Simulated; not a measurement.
Polarisabilities and homonuclear dispersion coefficients (atomic units). Method: non-relativistic Kohn-Sham, LDA (Slater exchange, Perdew-Wang correlation), spin-polarised, spherical densities, point nucleus; open shells are filled with parallel spins first (spin-orbit coupling, left out, can overturn this in heavy ions); computed with a radial shooting solver on a logarithmic mesh with Libxc functionals. Response by self-consistent Sternheimer equations with the Hartree and adiabatic LDA kernel. For heavy and open-shell atoms this level of theory can miss by tens of per cent. "Uncoupled" leaves out the induced potential. Quadrupole and octupole values are given only where no p, d or f shell is open.

Sg+: configuration [Rn] 5f14 6d3 7s2; alpha1 (bohr^3) 65.69; alpha1, uncoupled 135.8; C6 750.2
Hg3+: configuration [Xe] 4f14 5d9; alpha1 (bohr^3) 5.180; alpha1, uncoupled 8.026; C6 29.80
Ru+: configuration [Kr] 4d7; alpha1 (bohr^3) 15.60; alpha1, uncoupled 23.56; C6 98.74
Er: configuration [Xe] 4f12 6s2; alpha1 (bohr^3) 176.3; alpha1, uncoupled 333.8; C6 2712; recommended alpha1 150 +/- 10
Pr+: configuration [Xe] 4f3 6s1; alpha1 (bohr^3) 110.3; alpha1, uncoupled 155.9; C6 1094

Recommended values: Schwerdtfeger and Nagle, table of static dipole polarisabilities (2023 update), measured or computed.

Beside tabulated values, note that relativity, absent from the non-relativistic runs, is large for the heavy elements.

Cost: 5 timed runs behind this took 0.94 to 4.7 s of wall time each (median 1.4 s), on one thread (processor not recorded).
